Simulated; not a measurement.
Bk3+, 94 electrons, occupied as [Rn] 5f7 7s1 (not the ground configuration).

Calculated with a radial shooting solver on a logarithmic mesh with Libxc functionals: scalar-relativistic Kohn-Sham, PBE, spin-unpolarised, spherical densities, point nucleus.

Energy parts (eV):
part                       energy
total                  -872818.16
kinetic                1054339.98
electron-nucleus      -2231835.15
Hartree                 318794.42
exchange-correlation    -14117.41

Orbitals (lengths in bohr, moments of r in powers of bohr; r(max) is where P^2 peaks; r(90%) holds 90 % of the orbital's charge):
[
 {"orbital": "1s", "occ.": "2", "eigenvalue (eV)": "-132409.0", "r(max)": "0.007334", "r(90%)": "0.0234"},
 {"orbital": "2s", "occ.": "2", "eigenvalue (eV)": "-25300.69", "r(max)": "0.04435", "r(90%)": "0.0827"},
 {"orbital": "2p", "occ.": "6", "eigenvalue (eV)": "-20576.25", "r(max)": "0.03857", "r(90%)": "0.0819"},
 {"orbital": "3s", "occ.": "2", "eigenvalue (eV)": "-6522.787", "r(max)": "0.1260", "r(90%)": "0.200"},
 {"orbital": "3p", "occ.": "6", "eigenvalue (eV)": "-5229.055", "r(max)": "0.1303", "r(90%)": "0.212"},
 {"orbital": "3d", "occ.": "10", "eigenvalue (eV)": "-4205.436", "r(max)": "0.1068", "r(90%)": "0.200"},
 {"orbital": "4s", "occ.": "2", "eigenvalue (eV)": "-1739.885", "r(max)": "0.2799", "r(90%)": "0.419"},
 {"orbital": "4p", "occ.": "6", "eigenvalue (eV)": "-1318.685", "r(max)": "0.3021", "r(90%)": "0.460"},
 {"orbital": "4d", "occ.": "10", "eigenvalue (eV)": "-929.1352", "r(max)": "0.3047", "r(90%)": "0.487"},
 {"orbital": "4f", "occ.": "14", "eigenvalue (eV)": "-527.7961", "r(max)": "0.2619", "r(90%)": "0.495"},
 {"orbital": "5s", "occ.": "2", "eigenvalue (eV)": "-423.2346", "r(max)": "0.5736", "r(90%)": "0.845"},
 {"orbital": "5p", "occ.": "6", "eigenvalue (eV)": "-289.6465", "r(max)": "0.6405", "r(90%)": "0.963"},
 {"orbital": "5d", "occ.": "10", "eigenvalue (eV)": "-158.2238", "r(max)": "0.7162", "r(90%)": "1.14"},
 {"orbital": "6s", "occ.": "2", "eigenvalue (eV)": "-88.1416", "r(max)": "1.197", "r(90%)": "1.83"},
 {"orbital": "6p", "occ.": "6", "eigenvalue (eV)": "-55.1745", "r(max)": "1.431", "r(90%)": "2.27"},
 {"orbital": "5f", "occ.": "7", "eigenvalue (eV)": "-38.1535", "r(max)": "0.8809", "r(90%)": "1.75"},
 {"orbital": "7s", "occ.": "1", "eigenvalue (eV)": "-25.5833", "r(max)": "2.729", "r(90%)": "4.17"}
]

The highest occupied level is 7s at -25.583 eV. The density falls to 0.001 e/bohr^3 at r = 4.02 bohr.

The run behind this took 0.21 s of wall time on one thread (processor not recorded).
